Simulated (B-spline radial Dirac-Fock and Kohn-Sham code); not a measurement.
Photoelectron lines of Cm at Cu Kα (8047.8 eV)

System: the Cm atom, configuration [Rn] 5f7 6d1 7s2.

The run's input, task.json:

```json
{"items": [{
  "Z": 96,
  "q": 0,
  "cfg": [[1, 0, 2], [2, 0, 2], [2, 1, 6], [3, 0, 2], [3, 1, 6], [3, 2, 10], [4, 0, 2], [4, 1, 6], [4, 2, 10], [4, 3, 14], [5, 0, 2], [5, 1, 6], [5, 2, 10], [5, 3, 7], [6, 0, 2], [6, 1, 6], [6, 2, 1], [7, 0, 2]],
  "A": 247,
  "rrms": 5.8153,
  "do": ["binding", "quiet", "photo", "scan"],
  "hv": [21.22, 40.81, 60, 80, 100, 150, 200, 300, 400, 600, 800, 1000, 1253.6, 1486.9, 2000, 2984.4, 4000, 5414.7, 6000, 8047.8, 9251.7, 12000, 15000, 17479.3, 22162.9, 30000, 40000, 59318.2, 80000, 100000, 150000, 200000]
}]}
```

Command: `python xray_run.py task.json out`

The computed values come from a radial atomic solver: Dirac-Hartree-Slater photoionisation with all multipoles and Dirac-Fock thresholds. The asymmetry parameter β is from the dipole term alone. Kinetic energies are from the vacuum level. Open shells are spread statistically over j, without multiplet splitting.

```csv
subshell,electrons,binding (eV),kinetic (eV),σ (kb),β
3s,2,6354.1,1693.7,7.47,1.70
3p1/2,2,5955.4,2092.4,11.3,1.42
3p3/2,4,4855.5,3192.3,25.6,1.51
3d3/2,4,4235.7,3812.1,26.3,1.24
3d5/2,6,4020.7,4027.1,34.0,1.24
4s,2,1700.2,6347.6,2.59,1.77
4p1/2,2,1517.6,6530.2,3.42,1.68
4p3/2,4,1222.1,6825.7,6.81,1.73
4d3/2,4,933.0,7114.8,5.44,1.42
4d5/2,6,879.5,7168.3,7.01,1.31
4f5/2,6,497.0,7550.8,1.43,0.94
4f7/2,8,483.0,7564.8,1.72,0.90
5s,2,398.2,7649.6,0.731,1.78
5p1/2,2,323.1,7724.7,0.890,1.71
5p3/2,4,250.7,7797.1,1.69,1.76
5d3/2,4,138.0,7909.8,1.10,1.44
5d5/2,6,127.1,7920.7,1.41,1.31
5f5/2,3,10.49,8037.3,0.0842,0.93
5f7/2,4,9.10,8038.7,0.0989,0.88
6s,2,63.86,7983.9,0.153,1.78
6p1/2,2,39.50,8008.3,0.158,1.71
6p3/2,4,27.24,8020.6,0.266,1.77
6d3/2,0.4,4.52,8043.3,0.00766,1.45
6d5/2,0.6,4.23,8043.6,0.00888,1.31
7s,2,5.59,8042.2,0.0167,1.78
```

Branching ratios of the spin-orbit partners (statistical value in brackets): 3p 2.26 (2.00), 3d 1.29 (1.50), 4p 1.99 (2.00), 4d 1.29 (1.50), 4f 1.20 (1.33), 5p 1.90 (2.00), 5d 1.27 (1.50), 5f 1.17 (1.33), 6p 1.68 (2.00), 6d 1.16 (1.50).
